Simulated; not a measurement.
## Abstraction of F: SiH(SiH3)F2 + CH3O → SiH(SiH3)F + CH3FO

Species: SiH(SiH3)F2, singlet; CH3O (hydroxymethyl radical) `[CH2]O`, doublet; SiH(SiH3)F, doublet; CH3FO `OCF`, singlet. A radical takes F: the energy is the difference in strength between the Si–F bond broken and the C–F bond made.

Shapes, held fixed at every level: PBE0-D4/def2-TZVP. Flexible molecules stand in one conformer, not always the lowest. Programs: an electronic-structure code. The zero-point and thermal change to 298 K, harmonic and unscaled (PBE0-D4/def2-TZVP), is +7.1 kJ/mol.

```csv
level,kind,ΔH(298 K) (kJ/mol),less CCSD(T)/CBS estimate,core time (sum over the molecules)
SPW92/def2-TZVPP,LDA,+131.6,-34.7,9 s
PBE-D4/def2-TZVPP,GGA,+139.2,-27.1,17 s
r2SCAN-D4/def2-TZVPP,meta-GGA,+159.8,-6.5,32 s
BHLYP-D4/def2-TZVPP,global hybrid,+169.7,+3.4,18 s
r2SCAN0-D4/def2-TZVPP,global hybrid,+163.4,-2.9,33 s
MP2/def2-SVP,perturbation theory,+138.7,-27.6,–
CCSD(T)/CBS estimate,coupled cluster or CI,+166.3,0.0,5.3 min
```

The highest level, CCSD(T)/CBS estimate, gives ΔH(298 K) = +166.3 kJ/mol; the levels span +131.6 to +169.7. The column of differences is taken from that level and isn't an error. No measured value is set beside it here. Open shells run unrestricted unless RO is named. The CBS estimate extrapolates MP2 from def2-TZVPP and def2-QZVPP and adds CCSD(T) − MP2 in the triple-zeta set, cores frozen. Core time is wall time times threads, on shared x86 and Arm servers, and rough.

Run times: 28 of the runs behind this (inputs of 5 to 8 atoms) took 0.45 s to 1.9 min of wall time each (median 2.6 s), on 2 threads (processor not recorded). For example: CCSD(T)/def2-SVP single point (4 runs), 0.6 to 3.5 s each; PBE0-D4/def2-TZVP vibrational analysis (4 runs), 20 s to 1.9 min each. This isn't a like-for-like benchmark. The program was a development build.
